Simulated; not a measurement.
`BOC(=C)[SiH3]` + GeH₄ → `C=[C]([SiH3])[GeH3]` + `BO`  (formal exchange of groups at a C–O bond)

Gas-phase electronic energies from the program, PBE0-D4/def2-TZVP geometries. CBS: MP2 limit from def2 TZ/QZ plus the TZ coupled-cluster correction, frozen cores. This one scheme is used for every species. Functionals use def2-TZVPP. B3LYP here is the variant with VWN-RPA as its local correlation; programs differ in this. For Ge outer-core shells are correlated without core-valence functions, which leaves a few kJ/mol of doubt a bond. Scalar relativity is left out up to krypton. One conformer a species, not always the lowest.

(1) Is it downhill or uphill in electronic energy at CCSD(T)/CBS, and by how much? (Estimate.)

(2) What do these levels give: B3LYP-D4, B2PLYP, B3LYP, SCS-MP2/def2-TZVPP, MP2/def2-QZVPP, MP2/CBS(def2)? (An estimate is asked.)

Largest T1 diagnostic among the species: 0.014.

## Answers

(1) The calculation gave: Downhill: ΔE = -66.3 kJ/mol.

(2) Computed: B3LYP-D4 -52.7, B2PLYP -58.5, B3LYP -50.9, SCS-MP2/def2-TZVPP -68.8, MP2/def2-QZVPP -73.9, MP2/CBS(def2) -75.1 kJ/mol.

From PBE to PBE0 (25 % exact exchange), in def2-TZVPP and without D4, ΔE moves by −4.2 kJ/mol. In def2-TZVPP, CCSD(T) changes the Hartree–Fock value by −6.7 kJ/mol (the triples alone add +0.3 kJ/mol) and MP2 changes it by −15.5 kJ/mol.

Wall-clock times of runs on species here (5 to 12 atoms): PBE0-D4/def2-TZVPP single point (4 runs), 0.65 to 3.7 s each; CCSD(T)/def2-TZVPP single point (4 runs), 2.5 s to 3.4 min each. They ran on 2 to 4 threads of AMD EPYC 7B13 or Arm Neoverse V2 (where recorded). Some hosts were shared, so the times are rough. The program was a development build.
